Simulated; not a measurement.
Question: Coulomb parameter of the 6d shell of the hassium ion Hs+ in the model configuration [Rn] 5f14 6d6 7s1, as a second difference U = [E(n + 1) + E(n - 1) - 2 E(n)] / (1)^2 with all orbitals relaxed. "Bare": the charge of the atom changes with n. "Screened": the 7s shell takes up the change at fixed total charge, which measures U(6d,6d) + U(7s,7s) - 2 U(6d,7s). Method: Dirac Kohn-Sham, BLYP, spin-unpolarised, spherical densities, finite nucleus; open shells are shared between the two j in proportion to 2j + 1; Fermi nuclear charge, rms radius 5.97 fm (estimated from 0.836 A^(1/3) + 0.57 fm); computed with a radial shooting solver on a logarithmic mesh with Libxc functionals. Estimate both.

Answer: U(bare) = 9.287 eV, U(screened by 7s) = 0.402 eV.

Run times: 5 timed runs behind this took 0.17 to 0.2 s of wall time each (median 0.18 s), on one thread (processor not recorded).
